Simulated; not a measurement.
The thorium ion Th+, configuration [Rn] 6d1 7s2.

Calculated with a radial shooting solver on a logarithmic mesh with Libxc functionals: scalar-relativistic Kohn-Sham, r2SCAN, spin-polarised, spherical densities, finite nucleus; open shells are filled with parallel spins first (spin-orbit coupling, left out, can overturn this in heavy ions); meta-GGA in the generalised Kohn-Sham scheme; Fermi nuclear charge, rms radius 5.7848 fm.

Energy parts (Ry):
part                        energy
total                  -52872.7755
kinetic                 61566.8227
electron-nucleus      -133227.1524
Hartree                 19694.6325
exchange-correlation     -907.0782

Orbitals (lengths in bohr, moments of r in powers of bohr; <r^-3> diverges for s and p1/2):
| orbital | occ. | eigenvalue (Ry) | <1/r> | <r^-3> |
|---|---|---|---|---|
| 1s down | 1 | -8088.105 | 117.9 | - |
| 1s up | 1 | -8088.105 | 117.9 | - |
| 2s up | 1 | -1502.958 | 27.80 | - |
| 2s down | 1 | -1502.956 | 27.80 | - |
| 2p up | 3 | -1258.422 | 23.49 | 43300 |
| 2p down | 3 | -1258.421 | 23.49 | 43300 |
| 3s up | 1 | -378.1843 | 10.28 | - |
| 3s down | 1 | -378.1840 | 10.28 | - |
| 3p up | 3 | -309.6440 | 9.053 | 10440 |
| 3p down | 3 | -309.6436 | 9.053 | 10440 |
| 3d up | 5 | -247.8452 | 8.411 | 1179 |
| 3d down | 5 | -247.8441 | 8.411 | 1179 |
| 4s up | 1 | -96.13544 | 4.468 | - |
| 4s down | 1 | -96.13432 | 4.468 | - |
| 4p up | 3 | -73.63895 | 3.958 | 2707 |
| 4p down | 3 | -73.63808 | 3.957 | 2707 |
| 4d up | 5 | -50.13323 | 3.571 | 277.7 |
| 4d down | 5 | -50.13204 | 3.571 | 277.7 |
| 4f up | 7 | -25.00957 | 3.219 | 61.05 |
| 4f down | 7 | -25.00810 | 3.219 | 61.05 |
| 5s up | 1 | -21.68974 | 1.985 | - |
| 5s down | 1 | -21.68459 | 1.985 | - |
| 5p up | 3 | -14.84493 | 1.721 | 613.4 |
| 5p down | 3 | -14.84034 | 1.721 | 613.2 |
| 5d up | 5 | -7.36855 | 1.420 | 50.91 |
| 5d down | 5 | -7.36517 | 1.420 | 50.88 |
| 6s up | 1 | -4.00352 | 0.8516 | - |
| 6s down | 1 | -3.99184 | 0.8560 | - |
| 6p up | 3 | -2.32197 | 0.6889 | 102.8 |
| 6p down | 3 | -2.28594 | 0.6958 | 105.6 |
| 7s up | 1 | -0.76118 | 0.3421 | - |
| 7s down | 1 | -0.72404 | 0.3293 | - |
| 6d up | 1 | -0.71922 | 0.4501 | 4.863 |
| 6d down | 0 | -0.65917 | 0.4463 | 4.841 |

The highest occupied level is 6d up at -9.785 eV. For comparison, the ionisation energy in NIST's Atomic Spectra Database is 12.1 eV (measured). In exact Kohn-Sham theory the highest level is minus the ionisation energy, but local and semilocal functionals leave it too shallow, through self-interaction and a potential that decays too fast; potentials with the right tail come closer. Summed over all electrons, <r^2> = 89.89 bohr^2, which gives a Langevin (diamagnetic) susceptibility term of -71.2 x 10^-6 cm^3/mol. The electron density at the nucleus is 5.726e+06 e/bohr^3 (large components only). Spin moment in Bohr magnetons: 1.

Cost: the calculation behind this took 0.29 s on one thread (processor not recorded).
